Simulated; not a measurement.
Results of a calculation; reference values are marked as such.
At74+, 11 electrons, occupied as [He] 2s2 2p5.5 3s1 4f0.5 (fractional occupations, a model configuration).

Code: a radial shooting solver on a logarithmic mesh with Libxc functionals. Model: scalar-relativistic Kohn-Sham, PBEsol, spin-polarised, spherical densities, finite nucleus; open shells are filled with parallel spins first (spin-orbit coupling, left out, can overturn this in heavy ions); Fermi nuclear charge, rms radius 5.5391 fm.

Energy parts (eV):
| part | energy |
|---|---|
| total | -411939.59 |
| kinetic | 492370.52 |
| electron-nucleus | -926675.07 |
| Hartree | 26646.46 |
| exchange-correlation | -4281.50 |

Orbitals (lengths in bohr, moments of r in powers of bohr; r(max) is where P^2 peaks):
orbital  occ.  eigenvalue (eV)      <r>    r(max)      <r^2>
1s up       1        -103168.9  0.01528  0.009301  0.0003247
1s down     1        -103154.1  0.01528  0.009301  0.0003247
2s up       1        -24249.01  0.06335   0.05388   0.004754
2s down     1        -24228.97  0.06334   0.05389   0.004753
2p up       3        -21716.77  0.05765   0.04500   0.004052
2p down   2.5        -21695.16  0.05765   0.04501   0.004052
3s up       1        -10012.50   0.1521    0.1447    0.02640
3s down     0        -9969.709   0.1520    0.1446    0.02637
3p up       0        -9273.772   0.1509    0.1432    0.02635
3p down     0        -9231.574   0.1508    0.1431    0.02631
4s up       0        -5393.900   0.2812    0.2851    0.08915
4f up     0.5        -4787.381   0.2357    0.2090    0.06186

The highest occupied level is 4f up at -4787.4 eV. The configuration is held as typed, so some empty levels lie below it. The spin density at the nucleus is 65972 e/bohr^3 (1s -52, 2s 90, 3s 65934). The electron density at the nucleus is 3.745e+06 e/bohr^3 (large components only). The density falls to 0.001 e/bohr^3 at r = 0.60 bohr. Spin moment in Bohr magnetons: 2.

Time and hardware: the calculation behind this needed 0.15 s (wall time) on one thread (processor not recorded).
